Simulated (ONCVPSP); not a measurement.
**lithium (Li): ONCV pseudisation with PBE, scalar-relativistic reference atom.**

```
Element                 : Li
Generator               : ONCVPSP 4.0.1
Type                    : optimised norm-conserving Vanderbilt (ONCV)
Functional              : PBE
Relativity              : scalar-relativistic
Frozen core             : none
Valence charge          : 3
Reference configuration : 1s2 2s1
Partial waves           : 1s+2s: rc 1.00 bohr, ncon 4, nbas 7, qcut 13.2 1/bohr, 2 projectors; p scattering state at 0.02 Ha: rc 0.80 bohr, ncon 3, nbas 6, qcut 11.9 1/bohr, 2 projectors, debl 3 Ha
Local potential         : polynomial inside 0.65 bohr (lpopt 5, dvloc0 0 Ha)
Core correction         : none
```

All-electron outer shells of the reference configuration (PBE, scalar-relativistic, ld1.x):

```csv
shell,level (eV),outermost node (bohr),outermost maximum (bohr)
1s,-51.85,–,0.36
2s,-2.87,0.83,3.12
```

**Question.** Does the generator finish with these settings?

**Answer.** Yes, a potential is produced and its reference levels are reproduced.

**Question.** Estimate the cutoffs (Ha) at which the residual kinetic energy of the hardest occupied pseudo-wave falls to 1 and 0.1 mHa per electron.

**Answer.** 55 Ha and 66 Ha.

**Question.** What does a ghost test show?

**Answer.** No bound ghost flagged; no localised positive-energy state flagged.

**Question.** Which valence shell sets the plane-wave cutoff?

**Answer.** 1s: 55 Ha for 1 mHa per electron, against 37 Ha for 2s.

**Question.** Tests: 1s2 2s0; 1s2 2s0.5; 1s2 2s0 2p1; 1s1 2s1. Which has the largest error in its energy relative to the reference configuration, and how large is it?

**Answer.** 1s1 2s1, with +482 meV (all-electron minus pseudo) on +68.41 eV.

Time and hardware: the ONCVPSP run behind this took 2.1 s of wall time on one thread (processor not recorded).
